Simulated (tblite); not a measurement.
Compound: C₅H₆ClF₂O (doublet state).
SMILES with atom numbers: `[O:1]/[CH:2]=[C:3](/[CH2:4][Cl:5])[CH2:6][CH:7]([F:8])[F:9]` (hydrogens: H10 on C2; H11, H12 on C4; H13, H14 on C6; H15 on C7)

The geometry is computed with GFN2-xTB (gas phase). This method treats the open shell by occupation alone, without spin polarisation.

What internal coordinates does the optimisation give?

```csv
bond,length (pm),order
O1–C2,122.3,single
C2=C3,142.8,double
C3–C4,146.7,single
C4–Cl5,182.6,single
C3–C6,148.6,single
C6–C7,153.6,single
"C7–F8, C7–F9",135.2,single
C2–H10,110.4,single
"C4–H11, C4–H12",108.9,single
"C6–H13, C6–H14",109.2,single
C7–H15,109.9,single
```

Bonds in one row agree within 1 pm and their mean is given. Orders are formal, as drawn. A selection of angles:
```csv
angle,degrees
O1–C2–C3,123.8
C2–C3–C4,121.9
C2–C3–C6,118.4
C4–C3–C6,119.7
C3–C4–Cl5,107.0
C3–C6–C7,110.3
C6–C7–F8,110.2
F8–C7–F9,106.1
```

Torsions: O1–C2–C3–C4 177° (antiperiplanar); C2–C3–C4–Cl5 104° (anticlinal); C2–C3–C6–C7 74° (synclinal); C3–C6–C7–F8 61° (synclinal). The mirror-image conformer, all signs reversed, is as good.

C3 (carbon bonded to 3 C) is planar (angles 121.9°, 119.7° and 118.4°, sum 360.0°, 0.00 Å off the plane of its three neighbours). The C–C distances run from 1.428 Å (C2=C3, drawn double in one of several resonance forms) to 1.536 Å (C6–C7, drawn single), a spread of 0.108 Å. Of the pairs four or more bonds apart, O1···H15 is among the closest relative to their van der Waals radii: 2.61 Å, 96 % of the sum of Bondi's values. C2 (carbon bonded to C, O and H) is planar (angles 123.8°, 120.8° and 115.4°, sum 360.0°, 0.01 Å off the plane of its three neighbours).

Point group: C1 (no symmetry element, even within 0.4 Å). Its GFN2-xTB frequencies are all real (lowest 24 cm⁻¹). 3 starts were optimised and ended at 0.00, 0.01 and 1.21 kcal/mol (GFN2-xTB); the lowest of these is shown.

Wall-clock times with 15 atoms in the input: GFN2-xTB harmonic vibrations run, 0.51 s; GFN2-xTB geometry optimisation, 0.99 s. They ran on one thread of Arm Neoverse V1. Each time covers all that its run computed. The hosts were shared with other jobs.
